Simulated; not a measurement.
Reactions of C₄H₁₁N, SMILES `CCCNC`.

Calculated with an electronic-structure code (gas phase, PBE0-D4/def2-TZVP geometries, no zero-point term in ΔE). CBS: MP2 limit from def2 TZ/QZ plus the TZ coupled-cluster correction, frozen cores. This one scheme is used for every species. Functionals use def2-TZVPP. For As, Ti outer-core shells are correlated without core-valence functions, which leaves a few kJ/mol of doubt a bond. Scalar relativity is left out up to krypton. One conformer a species, not always the lowest.

```csv
reaction,CCSD(T)/CBS(def2) (kJ/mol)
`CCCNC` + NH₃ → `CNCCN` + CH₄,?
`CCCNC` + `[OH][Ti]([F])([SH])[Cl]` → `C[O][Ti]([F])([SH])[Cl]` + `CCNC`,30
`CCCNC` → `CC(C)(C)N`,?
`CCCNC` + `[F][AlH2]` → `CC[CH2][AlH][F]` + CH₃NH₂,-54
`CCCNC` + `OBO` → `CCOBO` + `CNC`,?
`CCCNC` + CH₃OH → `CNCOC` + `CC`,9
`CCCNC` → `CNC(C)C`,-10
`CCCNC` + `FC1NCO1` → `CN1COC1F` + `CCCN`,-12
`CCCNC` + `[AsH3]` → `CNC[AsH2]` + `CC`,-4
`CCCNC` → `CC(C)CN`,-36
```

(1) Fill in the missing values. (Estimate.)

Largest T1 diagnostic: 0.025, for `[OH][Ti]([F])([SH])[Cl]`, so its coupled-cluster energy is less sure.

Answers

(1) Computed: `CCCNC` + NH₃ → `CNCCN` + CH₄: +22.5 kJ/mol; `CCCNC` → `CC(C)(C)N`: -55.6 kJ/mol; `CCCNC` + `OBO` → `CCOBO` + `CNC`: +46.9 kJ/mol.

Wall-clock times of runs on species here: CCSD(T)/def2-TZVPP single point (24 runs), 0.55 s to 16 min each. They ran on 2 to 4 threads of various AMD EPYC, Arm Neoverse and Intel Xeon processors (where recorded), plus one NVIDIA H100 GPU for 2 of the runs. Some shared hosts and GPUs; development build.
